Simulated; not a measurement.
Species: the arsenic ion As4+. Configuration: [Ar] 3d10 4s1 (the NIST ground configuration). Method: scalar-relativistic Kohn-Sham, OLYP, spin-unpolarised, spherical densities, point nucleus; computed with a radial shooting solver on a logarithmic mesh with Libxc functionals.

Normalised radial functions P(r) = r R(r), r in bohr:

| r | 1s | 3d | 5s |
|---|---|---|---|
| 0.004074 | 1.4191 | 0.0000 | 0.0357 |
| 0.004705 | 1.5984 | 0.0001 | 0.0401 |
| 0.00539 | 1.7832 | 0.0001 | 0.0447 |
| 0.006225 | 1.9951 | 0.0001 | 0.0499 |
| 0.007132 | 2.2096 | 0.0002 | 0.0551 |
| 0.008237 | 2.4503 | 0.0003 | 0.0609 |
| 0.009437 | 2.6879 | 0.0004 | 0.0665 |
| 0.0109 | 2.9460 | 0.0006 | 0.0725 |
| 0.01259 | 3.2051 | 0.0010 | 0.0782 |
| 0.01442 | 3.4436 | 0.0014 | 0.0831 |
| 0.01665 | 3.6803 | 0.0021 | 0.0874 |
| 0.01908 | 3.8785 | 0.0031 | 0.0903 |
| 0.02204 | 4.0489 | 0.0046 | 0.0914 |
| 0.02525 | 4.1597 | 0.0066 | 0.0902 |
| 0.02916 | 4.2101 | 0.0097 | 0.0858 |
| 0.03367 | 4.1785 | 0.0143 | 0.0774 |
| 0.03858 | 4.0643 | 0.0203 | 0.0653 |
| 0.04455 | 3.8489 | 0.0294 | 0.0475 |
| 0.05104 | 3.5583 | 0.0413 | 0.0259 |
| 0.05895 | 3.1684 | 0.0587 | -0.0019 |
| 0.06753 | 2.7404 | 0.0811 | -0.0320 |
| 0.07799 | 2.2510 | 0.1127 | -0.0660 |
| 0.09007 | 1.7572 | 0.1547 | -0.0996 |
| 0.1032 | 1.3181 | 0.2057 | -0.1274 |
| 0.1192 | 0.9109 | 0.2737 | -0.1483 |
| 0.1365 | 0.5989 | 0.3525 | -0.1555 |
| 0.1577 | 0.3527 | 0.4515 | -0.1453 |
| 0.1807 | 0.1951 | 0.5589 | -0.1163 |
| 0.2086 | 0.0932 | 0.6840 | -0.0647 |
| 0.241 | 0.0390 | 0.8149 | 0.0048 |
| 0.2761 | 0.0149 | 0.9363 | 0.0797 |
| 0.3188 | 0.0045 | 1.0527 | 0.1571 |
| 0.3653 | 0.0012 | 1.1405 | 0.2150 |
| 0.4218 | 0.0002 | 1.1991 | 0.2458 |
| 0.4833 | 0.0000 | 1.2148 | 0.2356 |
| 0.5582 | 0.0000 | 1.1860 | 0.1783 |
| 0.6446 | 0.0000 | 1.1127 | 0.0768 |
| 0.7385 | 0.0000 | 1.0085 | -0.0478 |
| 0.8529 | 0.0000 | 0.8709 | -0.1898 |
| 0.9771 | 0.0000 | 0.7261 | -0.3092 |
| 1.128 | 0.0000 | 0.5697 | -0.3928 |
| 1.293 | 0.0000 | 0.4302 | -0.4088 |
| 1.493 | 0.0000 | 0.3003 | -0.3438 |
| 1.724 | 0.0000 | 0.1948 | -0.1931 |
| 1.976 | 0.0000 | 0.1196 | 0.0112 |
| 2.282 | 0.0000 | 0.0648 | 0.2566 |
| 2.614 | 0.0000 | 0.0329 | 0.4701 |
| 3.019 | 0.0000 | 0.0141 | 0.6228 |
| 3.459 | 0.0000 | 0.0055 | 0.6590 |
| 3.994 | 0.0000 | 0.0017 | 0.5821 |
| 4.613 | 0.0000 | 0.0004 | 0.4338 |
| 5.285 | 0.0000 | 0.0001 | 0.2819 |
| 6.104 | 0.0000 | 0.0000 | 0.1508 |
| 6.993 | 0.0000 | 0.0000 | 0.0701 |
| 8.076 | 0.0000 | 0.0000 | 0.0254 |
| 9.252 | 0.0000 | 0.0000 | 0.0078 |
| 10.69 | 0.0000 | 0.0000 | 0.0017 |

1s: eigenvalue -11769.6 eV, 0 radial nodes, <r> = 0.0455 bohr, 90 % of the charge inside 0.0813 bohr. 3d: eigenvalue -91.120 eV, 0 radial nodes, <r> = 0.663 bohr, 90 % of the charge inside 1.10 bohr. 5s (empty): eigenvalue -25.563 eV, 4 radial nodes at r = 0.0584, 0.239, 0.703, 1.96 bohr, <r> = 3.44 bohr, 90 % of the charge inside 4.84 bohr.

The run behind this took 0.13 s on one thread (processor not recorded).
